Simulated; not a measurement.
`C=[C]([SiH3])[InH][Cl]` + CH₃OH → `C[O][InH][Cl]` + `C=C[SiH3]` at 400 K and 1 bar (ligand exchange at the In–C bond).

Program: an electronic-structure code. Geometries: PBE0-D4/def2-TZVP. ΔE: electronic, gas phase. CCSD(T)/CBS adds triple-zeta CCSD(T) − MP2 to the extrapolated MP2 energy (def2 sets, frozen cores). This one scheme is used for every species. Elements past krypton have def2 core potentials. For In outer-core shells are correlated without core-valence functions, which leaves a few kJ/mol of doubt a bond. Each species was taken in one conformer, which may not be the lowest.

| species | CCSD(T)/CBS energy (Eh) | H − E (kJ/mol) | S (J/(mol·K)) |
| --- | --- | --- | --- |
| `C=[C]([SiH3])[InH][Cl]` | -1018.39870 | 207.7 | 439.8 |
| CH₃OH | -115.61712 | 151.2 | 252.6 |
| `C[O][InH][Cl]` | -765.26650 | 157.5 | 386.9 |
| `C=C[SiH3]` | -368.76077 | 199.4 | 311.5 |

H − E and S are ideal-gas, rigid-rotor, harmonic terms from PBE0-D4/def2-TZVP, for one conformer and one mirror image of each species. 1 Eh = 2625.50 kJ/mol, R = 8.31446 J/(mol·K).

Task: By hand: ΔE, ΔH, ΔS and ΔG.

Result: ΔE = (-765.26650) + (-368.76077) − (-1018.39870) − (-115.61712) = -0.01145 Eh = -30.1 kJ/mol. Δ(H − E) = 157.5 + 199.4 − 207.7 − 151.2 = -2.0, so ΔH = -32.1 kJ/mol. ΔS = 386.9 + 311.5 − 439.8 − 252.6 = 6.0 J/(mol·K). ΔG = -32.1 − 400 × (6.0)/1000 = -34.5 kJ/mol.

Task: By hand: the equilibrium constant, and the temperature at which ΔG would vanish if ΔH and ΔS stayed fixed.

Result: log₁₀ K = −ΔG/(RT ln 10) = 4.5. ΔH and −TΔS have one sign here, so there is no such temperature.

The number of gas molecules stays the same, so ΔS is small and ΔH decides. A doubt of 5 kJ/mol in ΔE shifts log₁₀ K by 0.7 here. Other conformers and mirror images would add mixing entropy, several J/(mol·K) or more a flexible species. Modes under 60 cm⁻¹, often nearly free rotors, make the harmonic entropy too high. These are equilibria of isolated gas molecules and say nothing of rates. Largest T1 diagnostic: 0.016 (customary marks: 0.02 for closed shells, 0.045 for open ones).

ΔS is within the doubt of such terms, so its sign, and with it that verdict, could turn.

Wall times of runs on species here (6 to 11 atoms): PBE0-D4/def2-TZVP relaxation (4 runs), 6 to 37 s each; PBE0-D4/def2-TZVP vibrational analysis (4 runs), 29 s to 2.7 min each. They ran on 2 to 4 threads of AMD EPYC 9R45 (where recorded). Some hosts were shared, so the times are rough. The program was a development build.
